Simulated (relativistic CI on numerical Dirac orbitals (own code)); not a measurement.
Inner-shell lines of Ge15+

Method of calculation: Dirac-Coulomb-Breit CI, orbitals from a KLI potential per configuration, QED by a radiative potential, unscaled Slater integrals (own radial code, finite nucleus).

CI space (outside the closed core 2s2 2p6): 1s2 3s2 3p5, 1s 3s2 3p6, 1s 3s2 3p5 4p, 1s 3s 3p6 4p, 1s2 3s 3p6. Levels of other configurations are missing.

The table holds the strongest lines. The upper levels have an inner-shell vacancy. Auger decay, open to those above the ionisation limit, is not computed, and radiative decays to configurations outside the model are missing too. Absolute energies can be off by a few tenths of a per cent, and with unscaled integrals term splittings come out 10 to 25 % too wide, so close lines can change order. LS names give the leading component, which can be well under half, for lower levels too. Brackets number the levels in order of energy.

```tsv
E (eV)	Upper	Lower	A (s⁻¹)	gA (s⁻¹)
11065.1	1s 3s2 3p6 2S_1/2 [4]	1s2 3s2 3p5 2P°_1/2 [2]	9.59e+13	1.92e+14
11071.1	1s 3s2 3p6 2S_1/2 [4]	1s2 3s2 3p5 2P°_3/2 [1]	1.90e+14	3.80e+14
11367.1	1s 3s 3p6 4p 4P°_3/2 [24]	1s2 3s 3p6 2S_1/2 [3]	5.45e+12	2.18e+13
11369.5	1s 3s2 3p5 4p 4D_5/2 [6]	1s2 3s2 3p5 2P°_3/2 [1]	1.06e+13	6.34e+13
11370.3	1s 3s 3p6 4p 2P°_3/2 [26]	1s2 3s 3p6 2S_1/2 [3]	3.48e+13	1.39e+14
11370.8	1s 3s 3p6 4p 2P°_1/2 [27]	1s2 3s 3p6 2S_1/2 [3]	4.06e+13	8.13e+13
11370.9	1s 3s2 3p5 4p 2S_1/2 [8]	1s2 3s2 3p5 2P°_3/2 [1]	3.30e+13	6.60e+13
11371.4	1s 3s2 3p5 4p 2P_1/2 [16]	1s2 3s2 3p5 2P°_1/2 [2]	5.11e+12	1.02e+13
11372.0	1s 3s2 3p5 4p 2D_3/2 [17]	1s2 3s2 3p5 2P°_1/2 [2]	1.04e+13	4.15e+13
11372.5	1s 3s2 3p5 4p 2D_5/2 [10]	1s2 3s2 3p5 2P°_3/2 [1]	2.27e+13	1.36e+14
11372.8	1s 3s2 3p5 4p 4D_1/2 [11]	1s2 3s2 3p5 2P°_3/2 [1]	1.06e+13	2.12e+13
11372.8	1s 3s2 3p5 4p 2P_3/2 [12]	1s2 3s2 3p5 2P°_3/2 [1]	2.50e+13	1.00e+14
11373.2	1s 3s2 3p5 4p 4P_3/2 [18]	1s2 3s2 3p5 2P°_1/2 [2]	1.50e+13	6.01e+13
11373.9	1s 3s2 3p5 4p 2D_5/2 [13]	1s2 3s2 3p5 2P°_3/2 [1]	1.84e+13	1.10e+14
11373.9	1s 3s 3p6 4p 2P°_1/2 [28]	1s2 3s 3p6 2S_1/2 [3]	1.09e+13	2.18e+13
11374.7	1s 3s2 3p5 4p 2D_3/2 [14]	1s2 3s2 3p5 2P°_3/2 [1]	2.38e+13	9.51e+13
11374.9	1s 3s2 3p5 4p 2P_1/2 [20]	1s2 3s2 3p5 2P°_1/2 [2]	3.86e+13	7.72e+13
11375.2	1s 3s2 3p5 4p 2P_3/2 [21]	1s2 3s2 3p5 2P°_1/2 [2]	2.56e+13	1.02e+14
11376.1	1s 3s 3p6 4p 2P°_3/2 [29]	1s2 3s 3p6 2S_1/2 [3]	1.24e+13	4.97e+13
11379.0	1s 3s2 3p5 4p 2S_1/2 [22]	1s2 3s2 3p5 2P°_1/2 [2]	6.95e+12	1.39e+13
```

The calculation behind this took 0.15 s of wall time on one thread (processor not recorded).
